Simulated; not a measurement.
All-electron atom: Fl in [Rn] 5f14 6d10 7s2 7p2 (a chosen configuration; the ground configuration is not known).

Calculated with a radial shooting solver on a logarithmic mesh with Libxc functionals: scalar-relativistic Kohn-Sham, LB94 model potential, spin-polarised, spherical densities, finite nucleus; open shells are filled with parallel spins first (spin-orbit coupling, left out, can overturn this in heavy ions); Fermi nuclear charge, rms radius 6.1 fm (estimated from 0.836 A^(1/3) + 0.57 fm).

Energy parts (eV):
kinetic: 1807124.96
electron-nucleus: -3602229.36
Hartree: 474624.39
(The LB94 potential has no energy functional, so no total or exchange-correlation energy is given.)

Orbitals (lengths in bohr, moments of r in powers of bohr; r(max) is where P^2 peaks; r(90%) holds 90 % of the orbital's charge):
\begin{tabular}{lrrrr}
orbital & occ. & eigenvalue (eV) & r(90%) & r(max) \\ \hline
1s up & 1 & -202446.2 & 0.0181 & 0.004998 \\
1s down & 1 & -202446.2 & 0.0181 & 0.004998 \\
2s up & 1 & -41621.20 & 0.0630 & 0.03302 \\
2s down & 1 & -41621.19 & 0.0630 & 0.03302 \\
2p up & 3 & -30844.00 & 0.0668 & 0.03104 \\
2p down & 3 & -30843.98 & 0.0668 & 0.03104 \\
3s up & 1 & -11215.19 & 0.154 & 0.09605 \\
3s down & 1 & -11215.18 & 0.154 & 0.09605 \\
3p up & 3 & -8350.557 & 0.171 & 0.1053 \\
3p down & 3 & -8350.545 & 0.171 & 0.1053 \\
3d up & 5 & -6675.893 & 0.163 & 0.08753 \\
3d down & 5 & -6675.881 & 0.163 & 0.08753 \\
4s up & 1 & -3240.509 & 0.317 & 0.2133 \\
4s down & 1 & -3240.495 & 0.317 & 0.2133 \\
4p up & 3 & -2317.099 & 0.361 & 0.2407 \\
4p down & 3 & -2317.088 & 0.361 & 0.2407 \\
4d up & 5 & -1681.197 & 0.381 & 0.2437 \\
4d down & 5 & -1681.187 & 0.381 & 0.2437 \\
4f up & 7 & -1099.546 & 0.372 & 0.2049 \\
4f down & 7 & -1099.536 & 0.372 & 0.2049 \\
5s up & 1 & -860.5963 & 0.613 & 0.4229 \\
5s down & 1 & -860.5719 & 0.613 & 0.4229 \\
5p up & 3 & -549.9786 & 0.718 & 0.4885 \\
5p down & 3 & -549.9584 & 0.718 & 0.4885 \\
5d up & 5 & -317.4560 & 0.822 & 0.5372 \\
5d down & 5 & -317.4449 & 0.822 & 0.5372 \\
6s up & 1 & -170.6200 & 1.23 & 0.8300 \\
6s down & 1 & -170.5972 & 1.23 & 0.8299 \\
5f up & 7 & -105.8931 & 1.00 & 0.5887 \\
5f down & 7 & -105.8828 & 1.00 & 0.5888 \\
6p up & 3 & -83.7205 & 1.56 & 1.011 \\
6p down & 3 & -83.7172 & 1.56 & 1.011 \\
6d down & 5 & -22.6153 & 2.29 & 1.291 \\
6d up & 5 & -22.3719 & 2.27 & 1.288 \\
7s down & 1 & -21.0845 & 3.08 & 1.867 \\
7s up & 1 & -20.4764 & 3.06 & 1.859 \\
7p down & 0 & -7.9867 & 4.93 & 2.730 \\
7p up & 2 & -7.2581 & 5.00 & 2.729 \\
\end{tabular}

The highest occupied level is 7p up at -7.258 eV. The configuration is held as typed, so some empty levels lie below it. The electron density at the nucleus is 4.905e+07 e/bohr^3 (large components only).

The calculation behind this took 5.7 s (wall time) on one thread (processor not recorded).
